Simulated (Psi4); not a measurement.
Cl₄MoO, charge -2, singlet, geometry from GFN2-xTB of the parent state (such geometries of metal compounds can be far from the true shape) (the multiplicity is a formal guess) (core potentials on Mo) (a gas-phase anion, which may not be bound at this level).

Input for Psi4:
```
memory 2 GB

molecule {
-2 1
Mo    0.18481073   -0.20270312    0.16350579
O     1.13513898   -1.24503705    1.00428040
Cl   -1.22859589   -1.44997129   -1.24480088
Cl    0.73320875    1.99331915    0.80652187
Cl    1.28485643    0.36301879   -1.83813904
Cl   -1.78024356    0.18032907    1.39986003
}

set {
  basis def2-sv(p)
}

energy('pbe0')
print_variables()
```

Q: What is the computed nuclear repulsion energy (PBE0/def2-SV(P) (Psi4 1.11))?

A: 600.6578 Eh

Q: Give the total energy at the level PBE0/def2-SV(P).

A: -1983.109504 Ha

Q: Give the number of basis functions at the level PBE0/def2-SV(P).

A: 110

A gas-phase anion may not be bound at this level; its values then depend on the basis.
